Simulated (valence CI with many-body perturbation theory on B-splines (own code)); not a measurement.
**E1 line list for Po³⁺**

Method: valence CI with perturbative core correlation (CI+MBPT): three valence electrons over a frozen Dirac-Fock core [Xe] 4f14 5d10, a basis of 11 s, 11 p, 10 d, 8 f, 5 g, 2 h functions for each j, with the one-electron correlation potential Σ1, the two-electron term Σ2, the three-electron term Σ3, Breit, model QED; selected CI, second order for the rest, scaled by the run's own slope (own B-spline code, finite nucleus).

No measured spectrum was set against this ion. As an estimate, levels hold to about 250 cm⁻¹ or 0.2 % of their energy and the worst to 1 %, as in measured heavy ions of charge 2 to 7; those with d or f electrons hold less well. The list stops below the first excitations out of the core.

Lines 1 to 46 of 46 in falling wavelength, among levels below 199762 cm⁻¹, chosen from the strongest by gf and those to the six lowest levels. Wavelengths and rates use the calculated energies, so an error of 300 cm⁻¹ moves a line at 9650 Å by 2.9 % and its rate by three times that or more. Electric multipoles are in the length gauge, E1 and E2 with the static RPA response of the core. Weak lines are less certain than strong ones. Lines between different terms over intervals too small for the method are left out, as are lines whose strength nearly cancels. The highest levels of a list are the least certain.

Names give the largest LS component (configuration and term), which can be under half, so a name can repeat, a term be missing and a line seem to break the LS rules; names also repeat where a configuration has a term twice. Letters in brackets count levels of one name in rising energy.

| λ vac (Å) | Upper | Lower | A (s⁻¹) | S (a.u.) with core polarisation | S without |
| --- | --- | --- | --- | --- | --- |
| 9650 | 6s2.7p 2P°_3/2 | 6s.6p2 2P_3/2 | 2.75e+04 | 4.89e-02 | 4.94e-02 |
| 8957 | 6s2.7p 2P°_3/2 | 6s.6p2 2S_1/2 | 1.34e+05 | 1.90e-01 | 1.92e-01 |
| 8366 | 5f.6s2 2F°_5/2 | 6s.6p2 2P_3/2 | 1.55e+05 | 2.69e-01 | 2.62e-01 |
| 4108 | 6s2.7p 2P°_3/2 | 6s2.6d 2D_5/2 [b] | 6.07e+07 | 8.30e+00 | 8.28e+00 |
| 4057 | 6s2.7p 2P°_1/2 | 6s2.6d 2D_3/2 | 1.10e+08 | 7.27e+00 | 7.32e+00 |
| 3867 | 5f.6s2 2F°_7/2 | 6s2.6d 2D_5/2 [b] | 4.29e+07 | 9.80e+00 | 1.02e+01 |
| 3856 | 5f.6s2 2F°_5/2 | 6s2.6d 2D_5/2 [b] | 2.89e+06 | 4.90e-01 | 5.15e-01 |
| 3537 | 6s2.7p 2P°_1/2 | 6s2.7s 2S_1/2 | 2.10e+08 | 9.18e+00 | 9.64e+00 |
| 3082 | 6s2.7p 2P°_3/2 | 6s2.6d 2D_3/2 | 2.19e+07 | 1.27e+00 | 1.25e+00 |
| 2952 | 6s2.7p 2P°_1/2 | 6s.6p2 2P_1/2 | 2.32e+06 | 5.88e-02 | 6.06e-02 |
| 2938 | 5f.6s2 2F°_5/2 | 6s2.6d 2D_3/2 | 1.56e+08 | 1.17e+01 | 1.25e+01 |
| 2772 | 6s2.7p 2P°_3/2 | 6s2.7s 2S_1/2 | 4.11e+08 | 1.73e+01 | 1.80e+01 |
| 2544 | 6s2.7p 2P°_3/2 | 6s2.6d 2D_5/2 [a] | 2.13e+08 | 6.91e+00 | 6.86e+00 |
| 2449 | 5f.6s2 2F°_7/2 | 6s2.6d 2D_5/2 [a] | 2.22e+08 | 1.29e+01 | 1.42e+01 |
| 2445 | 5f.6s2 2F°_5/2 | 6s2.6d 2D_5/2 [a] | 1.55e+07 | 6.71e-01 | 7.48e-01 |
| 2399 | 6s2.7p 2P°_3/2 | 6s.6p2 2P_1/2 | 6.01e+06 | 1.64e-01 | 1.67e-01 |
| 2276 | 6s2.7p 2P°_1/2 | 6s.6p2 2D_3/2 | 1.52e+08 | 1.77e+00 | 1.78e+00 |
| 1933 | 6s2.7p 2P°_3/2 | 6s.6p2 2D_3/2 | 2.02e+07 | 2.88e-01 | 2.89e-01 |
| 1875 | 5f.6s2 2F°_5/2 | 6s.6p2 2D_3/2 | 2.34e+08 | 4.56e+00 | 5.23e+00 |
| 1870 | 6s.6p2 4P_1/2 | 6s2.6p 2P°_3/2 | 4.45e+06 | 2.87e-02 | 4.50e-02 |
| 1607 | 6s2.7p 2P°_3/2 | 6s.6p2 4P_5/2 | 6.49e+07 | 5.32e-01 | 5.20e-01 |
| 1605 | 6s2.7p 2P°_1/2 | 6s.6p2 4P_3/2 | 6.64e+06 | 2.71e-02 | 2.72e-02 |
| 1569 | 5f.6s2 2F°_7/2 | 6s.6p2 4P_5/2 | 1.20e+08 | 1.84e+00 | 2.15e+00 |
| 1567 | 5f.6s2 2F°_5/2 | 6s.6p2 4P_5/2 | 8.73e+06 | 9.95e-02 | 1.18e-01 |
| 1426 | 6s2.7p 2P°_3/2 | 6s.6p2 4P_3/2 | 1.59e+05 | 9.13e-04 | 7.60e-04 |
| 1396 | 6s.6p2 4P_3/2 | 6s2.6p 2P°_3/2 | 1.38e+07 | 7.39e-02 | 1.19e-01 |
| 1395 | 5f.6s2 2F°_5/2 | 6s.6p2 4P_3/2 | 1.20e+07 | 9.61e-02 | 1.14e-01 |
| 1257 | 6s.6p2 4P_5/2 | 6s2.6p 2P°_3/2 | 5.65e+07 | 3.32e-01 | 6.04e-01 |
| 1242 | 6s2.7p 2P°_1/2 | 6s.6p2 4P_1/2 | 1.10e+06 | 2.09e-03 | 2.53e-03 |
| 1222 | 6s.6p2 4P_1/2 | 6s2.6p 2P°_1/2 | 1.93e+08 | 3.47e-01 | 5.32e-01 |
| 1132 | 6s2.7p 2P°_3/2 | 6s.6p2 4P_1/2 | 9.52e+05 | 2.73e-03 | 3.15e-03 |
| 1111 | 6s.6p2 2D_3/2 | 6s2.6p 2P°_3/2 | 2.20e+08 | 5.94e-01 | 8.10e-01 |
| 1000 | 6s.6p2 4P_3/2 | 6s2.6p 2P°_1/2 | 3.57e+06 | 7.05e-03 | 1.14e-02 |
| 999.1 | 6s.6p2 2P_1/2 | 6s2.6p 2P°_3/2 | 2.29e+08 | 2.26e-01 | 3.80e-01 |
| 976.0 | 6s2.6d 2D_5/2 [a] | 6s2.6p 2P°_3/2 | 5.46e+08 | 1.50e+00 | 1.57e+00 |
| 946.1 | 6s2.7s 2S_1/2 | 6s2.6p 2P°_3/2 | 2.93e+09 | 2.45e+00 | 2.41e+00 |
| 914.8 | 6s2.6d 2D_3/2 | 6s2.6p 2P°_3/2 | 7.12e+07 | 1.08e-01 | 8.32e-02 |
| 851.6 | 6s2.6d 2D_5/2 [b] | 6s2.6p 2P°_3/2 | 7.06e+09 | 1.29e+01 | 1.67e+01 |
| 844.7 | 6s.6p2 2D_3/2 | 6s2.6p 2P°_1/2 | 5.06e+08 | 6.02e-01 | 9.95e-01 |
| 778.6 | 6s.6p2 2P_1/2 | 6s2.6p 2P°_1/2 | 7.93e+09 | 3.69e+00 | 5.25e+00 |
| 765.7 | 6s.6p2 2S_1/2 | 6s2.6p 2P°_3/2 | 5.80e+09 | 2.57e+00 | 3.61e+00 |
| 761.0 | 6s.6p2 2P_3/2 | 6s2.6p 2P°_3/2 | 1.01e+10 | 8.75e+00 | 1.25e+01 |
| 746.0 | 6s2.7s 2S_1/2 | 6s2.6p 2P°_1/2 | 1.22e+09 | 5.01e-01 | 4.27e-01 |
| 726.4 | 6s2.6d 2D_3/2 | 6s2.6p 2P°_1/2 | 1.05e+10 | 7.98e+00 | 1.04e+01 |
| 629.1 | 6s.6p2 2S_1/2 | 6s2.6p 2P°_1/2 | 1.03e+08 | 2.54e-02 | 3.96e-02 |
| 626.0 | 6s.6p2 2P_3/2 | 6s2.6p 2P°_1/2 | 5.12e+07 | 2.48e-02 | 4.86e-02 |

Time and hardware: the run behind this took 2.1 min of wall time on one thread of Intel Xeon at 2.3 GHz. The host was shared, so the time is rough.
